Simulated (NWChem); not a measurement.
```json
[
 {"": "A", "SMILES": "C[Si](C)(C)C", "formula": "C4H12Si", "geometry optimised at": "PBE0/def2-SVP"},
 {"": "B", "SMILES": "O=C1CCCCC1", "formula": "C6H10O", "geometry optimised at": "PBE0/def2-SVP"},
 {"": "C", "SMILES": "Br[Si](Br)(OCC)Br", "formula": "C2H5Br3OSi", "geometry optimised at": "PBE-D3(BJ)/def2-SVP"},
 {"": "D", "SMILES": "C#CCCCC", "formula": "C6H10", "geometry optimised at": "PBE0/def2-SVP"}
]
```

Q: Rank by dipole moment, lowest first, as NWChem gives it at B3LYP/3-21G. Flexible species stand in one conformer each, which need not be the lowest.

A: A (0.00 D), D (0.64 D), C (2.37 D), B (2.80 D)
